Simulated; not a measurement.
The numbers below are computed, except where a source is named.
Kinetic energies: the exact non-interacting value of the Kohn-Sham orbitals and orbital-free approximations, in hartree. Species: Hf4+ [Xe] 4f14; Pb4+ [Xe] 4f14 5d10; Lr+ [Rn] 5f14 7s2; Lr+ [Rn] 5f14 7s2; In+ [Kr] 4d10 5s2. Level of theory: non-relativistic Kohn-Sham, PBE, spin-polarised, spherical densities, point nucleus (a radial shooting solver on a logarithmic mesh with Libxc functionals). Every spin shell is full or empty, so the densities are truly spherical. Functionals are evaluated on that one density, not self-consistently.

[
 {"functional": "exact", "Hf4+": "14318.4", "Pb4+": "19520.1", "Lr+": "33556.7", "In+": "5739.59"},
 {"functional": "Thomas-Fermi", "Hf4+": "13626", "Pb4+": "18627", "Lr+": "32133", "In+": "5434.4"},
 {"functional": "von Weizsacker", "Hf4+": "5260.0", "Pb4+": "6854.6", "Lr+": "10907", "In+": "2401.1"},
 {"functional": "TF + vW", "Hf4+": "18886", "Pb4+": "25482", "Lr+": "43040", "In+": "7835.5"},
 {"functional": "TF + vW/9", "Hf4+": "14211", "Pb4+": "19389", "Lr+": "33345", "In+": "5701.2"},
 {"functional": "TF + vW/5", "Hf4+": "14678", "Pb4+": "19998", "Lr+": "34315", "In+": "5914.7"},
 {"functional": "LC94", "Hf4+": "14313", "Pb4+": "19525", "Lr+": "33571", "In+": "5744.1"},
 {"functional": "APBEK", "Hf4+": "14318", "Pb4+": "19530", "Lr+": "33576", "In+": "5747.2"},
 {"functional": "revAPBEK", "Hf4+": "14338", "Pb4+": "19556", "Lr+": "33616", "In+": "5757.6"},
 {"functional": "Perdew 92", "Hf4+": "14212", "Pb4+": "19390", "Lr+": "33347", "In+": "5701.8"},
 {"functional": "Thakkar", "Hf4+": "14204", "Pb4+": "19368", "Lr+": "33276", "In+": "5707.8"},
 {"functional": "Pearson", "Hf4+": "14187", "Pb4+": "19359", "Lr+": "33303", "In+": "5687.1"},
 {"functional": "LKT", "Hf4+": "16686", "Pb4+": "22599", "Lr+": "38416", "In+": "6849.9"},
 {"functional": "PG1", "Hf4+": "16165", "Pb4+": "21920", "Lr+": "37335", "In+": "6612.2"},
 {"functional": "DePristo-Kress", "Hf4+": "14284", "Pb4+": "19482", "Lr+": "33492", "In+": "5734.9"},
 {"functional": "Ernzerhof", "Hf4+": "14243", "Pb4+": "19429", "Lr+": "33406", "In+": "5717.4"}
]

Cost: 5 timed runs behind this needed 0.32 to 0.51 s of wall time each (median 0.39 s), on one thread of Arm Neoverse N1. The hosts were shared with other jobs, which can slow a run.
